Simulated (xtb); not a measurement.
C$_{5}$H$_{5}$Ga, singlet, geometry from GFN2-xTB (such geometries of metal compounds can be far from the true shape); GFN2-xTB in xtb.

xtb was given this input:
```
$ xtb mol.xyz --gfn 2 --etemp 10000 --json

# file mol.xyz
11

Ga     0.82046811     0.07834816    -0.84393474
C     -0.22664510    -1.09131291     1.11797043
C     -1.23694331    -0.96981387     0.14704436
C     -1.52780411     0.39740014    -0.00880099
C     -0.69726776     1.12088583     0.86580735
C      0.10689274     0.20081057     1.56219039
H      0.14049946    -2.01641121     1.53457804
H     -1.77666302    -1.78585216    -0.30787105
H     -2.32860640     0.80860100    -0.60360638
H     -0.75256370     2.18150219     1.05606823
H      0.77342765     0.43554862     2.37753887
```

What the program printed (banner, timings and long lists left out):

```
   ID    Z sym.   atoms
    1   31 Ga     1
    2    6 C      2-6
    3    1 H      7-11

           -------------------------------------------------
          |                Calculation Setup                |
           -------------------------------------------------

           -------------------------------------------------
          |                 G F N 2 - x T B                 |
           -------------------------------------------------

          ...................................................
          :                      SETUP                      :
          :.................................................:
          :  # basis functions                  35          :
          :  # atomic orbitals                  34          :
          :  # shells                           18          :
          :  # electrons                        28          :
          :  max. iterations                   250          :
          :  Hamiltonian                  GFN2-xTB          :
          :  restarted?                      false          :
          :  GBSA solvation                  false          :
          :  PC potential                    false          :
          :  electronic temp.        10000.0000000     K    :
          :  accuracy                    1.0000000          :
          :  -> integral cutoff          0.2500000E+02      :
          :  -> integral neglect         0.1000000E-07      :
          :  -> SCF convergence          0.1000000E-05 Eh   :
          :  -> wf. convergence          0.1000000E-03 e    :
          :  Broyden damping             0.4000000          :
          :  net charge                          0          :
          :  unpaired electrons                  0          :
          ...................................................

 iter      E             dE          RMSdq      gap      omega  full diag
   1    -14.6782174 -0.146782E+02  0.307E+00    5.07       0.0  T
   2    -14.6936202 -0.154028E-01  0.238E+00    5.56       1.0  T
   3    -14.6950744 -0.145416E-02  0.125E+00    5.48       1.0  T
   4    -14.6952001 -0.125739E-03  0.262E-01    5.32       1.0  T
   5    -14.6950685  0.131612E-03  0.276E-01    5.52       1.0  T
   6    -14.6952924 -0.223935E-03  0.260E-02    5.40       1.2  T
   7    -14.6952937 -0.127944E-05  0.336E-03    5.41       9.0  T
   8    -14.6952937  0.286766E-07  0.401E-03    5.41       7.5  T
   9    -14.6952937 -0.613339E-07  0.218E-04    5.41     138.4  T
  10    -14.6952937 -0.248821E-09  0.960E-05    5.41     314.2  T

   *** convergence criteria satisfied after 10 iterations ***

         :::::::::::::::::::::::::::::::::::::::::::::::::::::
         ::                     SUMMARY                     ::
         :::::::::::::::::::::::::::::::::::::::::::::::::::::
         :: total energy             -14.452302971065 Eh    ::
         :: gradient norm              0.019195520604 Eh/a0 ::
         :: HOMO-LUMO gap              5.409217106948 eV    ::
         ::.................................................::
         :: SCC energy               -14.695289407168 Eh    ::
         :: -> isotropic ES            0.007476435218 Eh    ::
         :: -> anisotropic ES          0.003130501941 Eh    ::
         :: -> anisotropic XC          0.008526668350 Eh    ::
         :: -> dispersion             -0.008012728836 Eh    ::
         :: repulsion energy           0.242986436103 Eh    ::
         :: add. restraining           0.000000000000 Eh    ::
         :: total charge               0.000000000000 e     ::
         :::::::::::::::::::::::::::::::::::::::::::::::::::::

           -------------------------------------------------
          |                Property Printout                |
           -------------------------------------------------

    * Orbital Energies and Occupations

         #    Occupation            Energy/Eh            Energy/eV
      -------------------------------------------------------------
         1        2.0000           -0.6254126             -17.0183
         2        1.9999           -0.5784030             -15.7391
         3        1.9999           -0.5784030             -15.7391
         4        1.9994           -0.5247161             -14.2783
         5        1.9994           -0.5247161             -14.2783
         6        1.9991           -0.5110870             -13.9074
         7        1.9985           -0.4934839             -13.4284
         8        1.9914           -0.4378773             -11.9152
         9        1.9914           -0.4378773             -11.9152
        10        1.9893           -0.4310479             -11.7294
        11        1.9893           -0.4310479             -11.7294
        12        1.9798           -0.4107020             -11.1758
        13        1.8991           -0.3584625              -9.7543
        14        1.8991           -0.3584625              -9.7543 (HOMO)
        15        0.0683           -0.1596774              -4.3450 (LUMO)
        16        0.0683           -0.1596774              -4.3450
        17        0.0581           -0.1543634              -4.2004
        18        0.0581           -0.1543634              -4.2004
        19        0.0111           -0.1012534              -2.7552
        20        0.0002            0.0237825               0.6472
        21        0.0002            0.0237825               0.6472
        22        0.0000            0.1486715               4.0456
        23        0.0000            0.1496185               4.0713
        24        0.0000            0.1496185               4.0713
        25        0.0000            0.1786694               4.8618
       ...           ...                  ...                  ...
        34                          0.6437582              17.5176
      -------------------------------------------------------------
                  HL-Gap            0.1987851 Eh            5.4092 eV
             Fermi-level           -0.2655164 Eh           -7.2251 eV

     #   Z          covCN         q      C6AA      α(0)
     1  31 Ga       2.046     0.236   212.801    32.717
     2   6 C        3.436    -0.067    24.722     7.564
     3   6 C        3.436    -0.067    24.722     7.564
     4   6 C        3.436    -0.067    24.722     7.564
     5   6 C        3.436    -0.067    24.722     7.564
     6   6 C        3.436    -0.067    24.722     7.564
     7   1 H        0.926     0.020     2.732     2.585
     8   1 H        0.926     0.020     2.732     2.585
     9   1 H        0.926     0.020     2.732     2.585
    10   1 H        0.926     0.020     2.732     2.585
    11   1 H        0.926     0.020     2.732     2.585

 Mol. C6AA /au·bohr⁶  :       2222.077014
 Mol. C8AA /au·bohr⁸  :      97710.723925
 Mol. α(0) /au        :         83.460670

Wiberg/Mayer (AO) data.
largest (>0.10) Wiberg bond orders for each atom

 ---------------------------------------------------------------------------
     #   Z sym  total        # sym  WBO       # sym  WBO       # sym  WBO
 ---------------------------------------------------------------------------
     1  31 Ga   1.079 --     6 C    0.200     2 C    0.200     3 C    0.200
                             5 C    0.200     4 C    0.200
     2   6 C    3.857 --     3 C    1.303     6 C    1.303     7 H    0.954
                             1 Ga   0.200
     3   6 C    3.857 --     2 C    1.303     4 C    1.303     8 H    0.954
                             1 Ga   0.200
     4   6 C    3.857 --     5 C    1.303     3 C    1.303     9 H    0.954
                             1 Ga   0.200
     5   6 C    3.857 --     4 C    1.303     6 C    1.303    10 H    0.954
                             1 Ga   0.200
     6   6 C    3.857 --     5 C    1.303     2 C    1.303    11 H    0.954
                             1 Ga   0.200
     7   1 H    0.995 --     2 C    0.954
     8   1 H    0.995 --     3 C    0.954
     9   1 H    0.995 --     4 C    0.954
    10   1 H    0.995 --     5 C    0.954
    11   1 H    0.995 --     6 C    0.954
 ---------------------------------------------------------------------------

Topologies differ in total number of bonds
Writing topology from bond orders to xtbtopo.mol

molecular dipole:
                 x           y           z       tot (Debye)
 q only:        0.671       0.064      -0.690
   full:        0.502       0.048      -0.516       1.834
molecular quadrupole (traceless):
                xx          xy          yy          xz          yz          zz
 q only:        0.066       0.020      -0.145      -0.219      -0.021       0.079
  q+dip:       -0.830      -0.255       1.815       2.745       0.262      -0.985
   full:       -0.430      -0.132       0.941       1.424       0.136      -0.511

           -------------------------------------------------
          | TOTAL ENERGY              -14.452302971065 Eh   |
          | GRADIENT NORM               0.019195520604 Eh/α |
          | HOMO-LUMO GAP               5.409217106948 eV   |
           -------------------------------------------------

normal termination of xtb
```
